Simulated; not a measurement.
C₁₂H₁₈NiO₄⁻, that is Ni(3-Meacac)2 with one electron more. Total charge -1; quartet. Geometry PBE-D4/def2-SVP, that of the neutral triplet; atoms count from 1.

```xyz
35

Ni   -0.035    0.039    0.011
O    -0.188    0.775    1.763
C    -0.351    0.158    2.877
C    -0.428    1.071    4.087
C    -0.457   -1.255    3.021
C    -0.648   -1.885    4.384
C    -0.395   -2.114    1.884
C    -0.523   -3.611    2.079
O    -0.232   -1.741    0.668
H    -1.392    0.958    4.624
H     0.381    0.854    4.814
H    -0.329    2.117    3.744
H     0.157   -2.612    4.626
H    -1.606   -2.444    4.458
H    -0.654   -1.135    5.194
H    -0.465   -4.111    1.096
H    -1.485   -3.873    2.567
H     0.281   -4.002    2.736
O    -1.191    0.598   -1.398
C    -0.876    1.062   -2.553
C    -2.067    1.398   -3.432
C     0.455    1.262   -3.018
C     0.719    1.818   -4.401
C     1.575    0.946   -2.193
C     2.974    1.178   -2.725
O     1.522    0.467   -1.005
H    -2.081    2.473   -3.708
H    -2.055    0.817   -4.377
H    -2.992    1.160   -2.876
H     1.308    1.116   -5.031
H     1.295    2.767   -4.369
H    -0.214    2.031   -4.952
H     3.708    0.879   -1.956
H     3.133    2.245   -2.987
H     3.156    0.595   -3.651
```

Single mean-field runs in def2-TZVP are fitted with def2-universal-jkfit. The highest occupied level of the charge -1 quartet lies above zero (up to 1.56 eV). By energy differences it is unbound by 0.23 eV (vertical, against the charge 0 triplet, at PBE0-D4/def2-TZVP) and held by the finite basis. At PBE0-D4/def2-TZVP a doublet of charge -1 lies 0.36 eV below the quartet at the same geometry.

Problem. Estimate the Mulliken populations of the heavy atoms from the PBE0/def2-TZVP orbitals of the program.

Solution. 
```csv
atom,charge (e),spin (α − β),d electrons
Ni1,0.65,1.66,8.37
O2,-0.49,0.14,–
C3,0.30,0.23,–
C4,-0.41,-0.02,–
C5,-0.19,-0.09,–
C6,-0.40,0.00,–
C7,0.26,0.23,–
C8,-0.36,-0.02,–
O9,-0.48,0.15,–
O19,-0.49,0.14,–
C20,0.30,0.23,–
C21,-0.41,-0.02,–
C22,-0.19,-0.09,–
C23,-0.40,0.00,–
C24,0.26,0.23,–
C25,-0.36,-0.02,–
O26,-0.48,0.15,–
```
Mulliken values depend strongly on the basis.

Problem. Where does the spin sit?

Solution. Summed by element: Ni 1.66, O 0.57, C 0.69, H 0.08, of 3 unpaired in all. Largest on single atoms: Ni1 1.66, C24 0.23, C7 0.23.

Problem. And the Mayer bond orders between heavy atoms (over 0.3)?

Solution. Ni1–O2 0.55 (1.91 Å); Ni1–O9 0.55 (1.91 Å); Ni1–O19 0.55 (1.91 Å); Ni1–O26 0.55 (1.91 Å); O2–C3 1.35 (1.28 Å); C3–C4 0.99 (1.52 Å); C3–C5 1.32 (1.42 Å); C5–C6 0.94 (1.51 Å); C5–C7 1.30 (1.43 Å); C7–C8 1.03 (1.51 Å); C7–O9 1.36 (1.28 Å); O19–C20 1.35 (1.28 Å); C20–C21 0.99 (1.52 Å); C20–C22 1.32 (1.42 Å); C22–C23 0.94 (1.51 Å); C22–C24 1.30 (1.43 Å); C24–C25 1.03 (1.51 Å); C24–O26 1.36 (1.28 Å).
